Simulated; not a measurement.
Total energies of NbS(OEt)3 (C₆H₁₅NbO₃S) from the program at PBE0-D4/def2-TZVP, gas phase (1 Eh = 27.2114 eV = 2625.5 kJ/mol). The reference geometry is relaxed at PBE-D4/def2-SVP.

| state | geometry | energy (Eh) |
| --- | --- | --- |
| charge 0 singlet | reference | -918.25734 |
| charge 1 doublet | reference | -917.93336 |
| charge 1 doublet | relaxed at PBE-D4/def2-SVP | -917.96265 |
| charge -1 doublet | reference | -918.25079 |
| charge -1 doublet | relaxed at PBE-D4/def2-SVP | -918.27200 |
| free Nb atom (sextet) | – | -56.81952 |
| free S atom (triplet) | – | -397.97371 |
| free O atom (triplet) | – | -75.01860 |
| free C atom (triplet) | – | -37.80537 |
| free H atom (doublet) | – | -0.50104 |

In the def2 sets Nb takes a core potential; there is no spin–orbit coupling. Single mean-field runs in def2-TZVP are fitted with def2-universal-jkfit.

Task: Work out the vertical ionisation energy to the doublet.

Result: E(charge 1 doublet) − E(charge 0 singlet) = -917.93336 − (-918.25734) = 0.32398 Eh = 8.82 eV. For comparison, −ε of the highest occupied level is 7.15 eV at this level, 1.67 eV less.

Task: Work out the vertical electron affinity, to the doublet.

Result: E(charge 0 singlet) − E(charge -1 doublet) = -918.25734 − (-918.25079) = -0.00655 Eh = -0.18 eV; negative, so the extra electron isn't bound. The basis lacks diffuse functions, which makes affinities too small.

Task: Give the fundamental gap IE − EA, the Mulliken electronegativity (IE + EA)/2 and the hardness (IE − EA)/2.

Result: From the values in Eh: IE − EA = 0.32398 − (-0.00655) = 0.33053 Eh = 8.99 eV; (IE + EA)/2 = 4.32 eV; (IE − EA)/2 = 4.50 eV. The HOMO–LUMO gap of the same run is 5.86 eV, 3.13 eV smaller than the fundamental gap.

Task: How much does the charge 1 doublet relax, and what is the adiabatic ionisation energy?

Result: Relaxation: -917.93336 − (-917.96265) = 0.02929 Eh = 0.80 eV. Adiabatic ionisation energy: 0.29469 Eh = 8.02 eV, without zero-point energy. 

Task: How much does the charge -1 doublet relax, and what is the adiabatic electron affinity?

Result: Relaxation: -918.25079 − (-918.27200) = 0.02121 Eh = 0.58 eV. Adiabatic electron affinity: 0.01466 Eh = 0.40 eV, without zero-point energy. 

Task: What is the binding energy per atom against free atoms?

Result: Atoms: 1 × (-56.81952) + 1 × (-397.97371) + 3 × (-75.01860) + 6 × (-37.80537) + 15 × (-0.50104) = -914.19685 Eh. Binding: -914.19685 − (-918.25734) = 4.06049 Eh = 110.49 eV, or 4.25 eV for each of 26 atoms (no zero-point energy, no counterpoise term).

At PBE0-D4/def2-TZVP the highest occupied level of the charge -1 doublet lies above zero (up to 1.76 eV). By energy differences it is unbound by 0.18 eV (vertical, against the charge 0 singlet, at PBE0-D4/def2-TZVP) and held by the finite basis.

Timing: 5 timed runs behind this (PBE0-D4/def2-TZVP single point; inputs of 26 atoms) took 8.5 to 17 s of wall time each (median 11 s), on one NVIDIA H100 GPU, with 2 threads of AMD EPYC 7R13. Launch command: `dft run in.yaml --threads 2 --pin off --events-out ev --progress --plain --max-ram 32768MiB --backend cuda --devices 0, --max-vram 18GiB`. The hosts and some GPUs were shared with other jobs. The program was a development build.
